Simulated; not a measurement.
Neutral neon, 10 electrons, occupied as [Ne] (the NIST ground configuration).

Method: non-relativistic Kohn-Sham, PBE, spin-unpolarised, spherical densities, point nucleus; computed with a radial shooting solver on a logarithmic mesh with Libxc functionals.

Energy parts (hartree):
part                      energy
total                 -128.86643
kinetic                128.56265
electron-nucleus      -310.89766
Hartree                 65.84311
exchange-correlation   -12.37453

Orbitals (lengths in bohr, moments of r in powers of bohr; r(max) is where P^2 peaks):
orbital	occ.	eigenvalue (hartree)	<1/r>	r(max)	<r^4>
1s	2	-30.48934	9.604	0.1029	0.002971
2s	2	-1.33318	1.633	0.6823	1.989
2p	6	-0.49050	1.436	0.6224	4.787

The highest occupied level is 2p at -13.347 eV. Summed over all electrons, <r^2> = 9.833 bohr^2, which gives a Langevin (diamagnetic) susceptibility term of -7.79 x 10^-6 cm^3/mol. For comparison, the ionisation energy in NIST's Atomic Spectra Database is 21.565 eV (measured). In exact Kohn-Sham theory the highest level is minus the ionisation energy, but local and semilocal functionals leave it too shallow, through self-interaction and a potential that decays too fast; potentials with the right tail come closer. Virial ratio -V/T = 2.00236. The electron density at the nucleus is 622 e/bohr^3. The density falls to 0.001 e/bohr^3 at r = 2.98 bohr.

Timing: the calculation behind this took 0.05 s of wall time on one thread (processor not recorded).
